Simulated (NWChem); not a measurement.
System: GaH₂SClF₂; SMILES of its parts S.[Cl][Ga]([F])[F]

```xyz
7

Ga     0.3911     0.1711     0.1209
F      1.7310    -0.1119     1.2315
F      0.6754    -0.2652    -1.5789
Cl    -0.9867     1.7907     0.5026
S     -1.1262    -1.8603     0.4406
H     -2.2170    -1.0669     0.2284
H     -0.9237    -2.0443    -0.8989
```
Atoms are numbered in this order, from 1.

Computed with NWChem. Pople sets run with spherical d functions. Structure relaxed at the PBE-D3(BJ)/def2-SVP level. Static field.

Order these runs by computing time, cheapest first, and give rough ratios: B3LYP/def2-SVPD; B3LYP/aug-cc-pVDZ; B3LYP/def2-SVP.

B3LYP/def2-SVP (1), B3LYP/def2-SVPD (3), B3LYP/aug-cc-pVDZ (10). Ratios are rough, from one shared machine; the cheapest took very roughly 50 core-seconds. What differs between the cheapest and the dearest: isotropic polarisability (bohr³) 46.9 → 63.3; anisotropy (bohr³) 13.2 → 15.5.
